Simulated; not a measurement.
Input (B2PLYP/def2-TZVPD):

Input:
```yaml
crystal:
  periodic: [false, false, false]
  atoms:
    - {symbol: Hg, position_ang: [0.79381529, -0.41421953, -0.64158118]}
    - {symbol: Br, position_ang: [-1.06307004, 1.64674589, -0.21714063]}
    - {symbol: Br, position_ang: [-0.75136491, -0.69995839, 1.68361190]}
basis:
  gaussian:
    orbitals: def2-TZVPD
hamiltonian:
  xc: {name: B2PLYP}
magnetization: {spin_polarized: true, initial_magnetization: 2}
correlation: {electrons: outside_noble_gas}
```

End of the output:

```
integrals: 0.26 GiB planned
1103 factors; integrals over basis functions are off by at most 7.9e-4 eV
mean field: 1.54 GiB planned
mean field evaluation 1: about -144233.5476 eV, gradient 9.6e0 eV
mean field evaluation 2: about -144233.6623 eV, gradient 9.7e0 eV
mean field evaluation 4: about -144234.4131 eV, gradient 1.3e0 eV
mean field evaluation 8: about -144234.4367 eV, gradient 9.0e-2 eV
mean field evaluation 16: about -144234.4375 eV, gradient 5.6e-3 eV
mean field evaluation 32: about -144234.2673 eV, gradient 1.6e0 eV
mean field -144234.43752457 eV, -5300.5178134147 hartree, gradient 4.8e-6 eV, S^2 2.016812; 6 other end points of the search recorded, 0 dependent functions left out
32 core orbitals not correlated
reference -144234.43768166 eV, -5300.5178191878 hartree; 14, 12 occupied and 114, 116 virtual orbitals, 1103 factors
second order -20.98209105 eV of doubles, -0.00000000 eV of singles
Total energy: -144240.10284624 eV, -5300.7260101462 hartree
```

This is triplet HgBr₂ at a bent (C2v) geometry, not the ground state, which is a linear closed-shell singlet. The spin state was set by rule; other spins were not relaxed.
